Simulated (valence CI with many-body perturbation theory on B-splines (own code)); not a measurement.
Energy levels of Bh⁵⁶⁺

Calculated by configuration interaction combined with many-body perturbation theory (CI+MBPT): five valence electrons over a frozen Dirac-Fock core [Kr] 4d10, a basis of 7 s, 7 p, 7 d, 7 f, 4 g, 2 h functions for each j, with the one-electron correlation potential Σ1, the two-electron term Σ2, the three-electron term Σ3, Breit, model QED; selected CI, second order for the rest, scaled by the run's own slope (own B-spline code, finite nucleus).

No measured spectrum was set against this ion. As an estimate, large intervals hold to a few tenths of a per cent, small ones and those within an open d or f shell to about a per cent. Among the levels kept, up to 940 cm⁻¹ of a level comes from second order outside the variational space, and about a tenth of that is noise between levels of different J, which matters for small intervals. Only levels of the ground parity were solved; by the run's estimate the other parity begins above the list, which can be wrong where configurations are misplaced. The start configuration was taken from a lighter ion of the sequence.

Levels 181 to 193 of 193, with energies above the lowest level, (4f5/2^5) J=5/2. "Leading %" is the weight of the configuration and term that name the level; weights of strongly mixed levels are sums over their largest components and can fall short. In the jj column 3d3/2^4 stands for four electrons in 3d with j = 3/2. Lifetimes count E1, E2, E3, M1 and M2 decay at the calculated energies, and are blank where another channel may lead or the interval is too uncertain; long ones can be off by a factor of two.

| No. | Configuration | Term | J | E (cm⁻¹) | Leading % | Lifetime | Second component | g | Leading jj |
| --- | --- | --- | --- | --- | --- | --- | --- | --- | --- |
| 181 | 4f⁵ | ⁴F° | 3/2 | 1275500 | 28 | 1.05 μs | 25 % 4f⁵ ²D° | 0.995 | 4f5/2 4f7/2^4 (95 %) |
| 182 | 4f⁵ | ²F° | 5/2 | 1283300 | 25 | 943 ns | 24 % 4f⁵ ⁴F° | 1.013 | 4f5/2 4f7/2^4 (94 %) |
| 183 | 4f⁵ | ²G° | 9/2 | 1288800 | 46 | 1.29 μs | 25 % 4f⁵ ²H° | 1.060 | 4f5/2 4f7/2^4 (91 %) |
| 184 | 4f⁵ | ²F° | 7/2 | 1298300 | 38 | 1.43 μs | 32 % 4f⁵ ²G° | 1.081 | 4f5/2 4f7/2^4 (87 %) |
| 185 | 4f⁵ | ²D° | 5/2 | 1300200 | 60 | 1.43 μs | 24 % 4f⁵ ²F° | 1.106 | 4f5/2 4f7/2^4 (57 %) |
| 186 | 4f⁵ | ²K° | 13/2 | 1308000 | 44 | 1.49 μs | 37 % 4f⁵ ²I° | 1.012 | 4f5/2 4f7/2^4 (96 %) |
| 187 | 4f⁵ | ²H° | 11/2 | 1317800 | 58 | 1.42 μs | 17 % 4f⁵ ²I° | 1.081 | 4f5/2 4f7/2^4 (83 %) |
| 188 | 4f⁵ | ²H° | 9/2 | 1356200 | 40 | 1.31 μs | 37 % 4f⁵ ²G° | 1.027 | 4f5/2 4f7/2^4 (84 %) |
| 189 | 4f⁵ | ²P° | 1/2 | 1357200 | 83 | 1.33 μs | 16 % 4f⁵ ⁴D° | 0.555 | 4f5/2 4f7/2^4 (93 %) |
| 190 | 4f⁵ | ²D° | 3/2 | 1361500 | 41 | 1.19 μs | 40 % 4f⁵ ²P° | 1.079 | 4f5/2 4f7/2^4 (60 %) |
| 191 | 4f⁵ | ⁴I° | 15/2 | 1362400 | 37 | 739 ns | 31 % 4f⁵ ²K° | 1.111 | 4f7/2^5 (95 %) |
| 192 | 4f⁵ | ²F° | 7/2 | 1371300 | 57 | 1.34 μs | 29 % 4f⁵ ²G° | 1.048 | 4f5/2 4f7/2^4 (80 %) |
| 193 | 4f⁵ | ²G° | 9/2 | 1409200 | 34 | 745 ns | 27 % 4f⁵ ²H° | 1.069 | 4f7/2^5 (86 %) |

Where two levels of one J and parity lie close, their mixing, g and order are uncertain.

Run time: the calculation behind this took 6.1 min (wall time) on one thread of Intel Xeon at 2.3 GHz. The host was shared with other jobs, which can slow a run.
